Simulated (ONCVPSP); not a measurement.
# Logarithmic derivatives: actinium (Ac), ONCV

Ac (Z = 89), optimised norm-conserving Vanderbilt (ONCV), made with ONCVPSP 4.0.1 (revPBE, scalar-relativistic). Core [Rn], reference 6d1 7s1 (charge +1). Waves: 7s: rc 3.75 bohr, ncon 4, nbas 7, qcut 1.5 1/bohr, 2 projectors, debl 0.8 Ha; p scattering state at 0.44 Ha: rc 3.75 bohr, ncon 4, nbas 7, qcut 2 1/bohr, 2 projectors, debl 2.9 Ha; 6d: rc 4.00 bohr, ncon 4, nbas 8, qcut 3.5 1/bohr, 1 projector; f scattering state at 0.16 Ha: rc 3.50 bohr, ncon 3, nbas 5, qcut 3.4 1/bohr, local. Local part: the f channel. Core correction: polynomial model core, fcfact 0.2.

In the p channel the program set the typed energies aside and used 0.050, 2.950 Ha. In the f channel the program set the typed energies aside and used -0.204 Ha.

The phase is arctan(r·R′/R) of the radial function R(r), unwrapped; energies in Ha, scanned from -2 to 5 Ha. A pole is an energy at which the radial function vanishes at the test radius. The pseudo phase is shifted by a multiple of π to meet the all-electron one at the reference energy, and phase errors are pseudo minus all-electron; the curves can meet again beyond the range given. Levels narrower than the energy grid can be missing from the lists of poles.

**Question.** For each channel, where are the poles, and over which energies does the pseudopotential scatter like the atom?

**Answer.**

| channel | radius (bohr) | reference energy (Ha) | poles, all-electron | poles, pseudo | unbroken range about the reference energy with phases within 0.05 rad | phase error 1 Ha above the reference energy (rad) |
| --- | --- | --- | --- | --- | --- | --- |
| s | 3.80 | -0.32 | -1.69, 0.28, 2.66 | -1.35, 0.28, 1.53, 3.37 | -1.3 to 1.0 | -0.000 |
| p | 3.80 | 0.05 | -0.92, 0.83, 3.39 | 0.83, 2.78, 3.47 | -0.4 to 1.6 | +0.006 |
| d | 4.06 | -0.27 | -0.11, 1.39, 3.75 | -0.07, 1.40, 3.94 | -0.3 to -0.1 | +2.435 |
| f | 3.56 | -0.20 | -0.15, 1.24, 3.59 | -0.12, 2.38 | -0.2 to -0.2 | +2.559 |

Note: ghosts flagged at negative energy: s at -36.9 eV, p at -3587.2 eV (a further GHOST(-) flag falls on a real empty level of the atom); GHOST(+) flagged for d at 37.4 eV, p at 76.5 eV, p at 188.6 eV. A true bound ghost makes a file unfit for plane-wave use.

Phases in the f channel:

| E (Ha) | all-electron | pseudo |
| --- | --- | --- |
| -1.98 | 1.404 | 1.429 |
| -1.62 | 1.383 | 1.415 |
| -1.26 | 1.351 | 1.397 |
| -0.90 | 1.296 | 1.368 |
| -0.54 | 1.156 | 1.296 |
| -0.18 | -1.414 | -1.395 |
| 0.18 | -2.349 | -1.753 |
| 0.54 | -4.222 | -1.856 |
| 0.90 | -4.589 | -2.048 |
| 1.26 | -4.719 | -2.900 |
| 1.62 | -4.835 | -4.293 |
| 1.98 | -5.138 | -4.584 |
| 2.34 | -7.285 | -4.702 |
| 2.70 | -7.687 | -4.793 |
| 3.06 | -7.782 | -4.925 |
| 3.42 | -7.834 | -5.421 |
| 3.78 | -7.876 | -7.311 |
| 4.14 | -7.923 | -7.647 |
| 4.50 | -8.005 | -7.744 |
| 4.86 | -8.324 | -7.796 |

The ONCVPSP run behind this took 5.3 s (wall time) on one thread (processor not recorded).
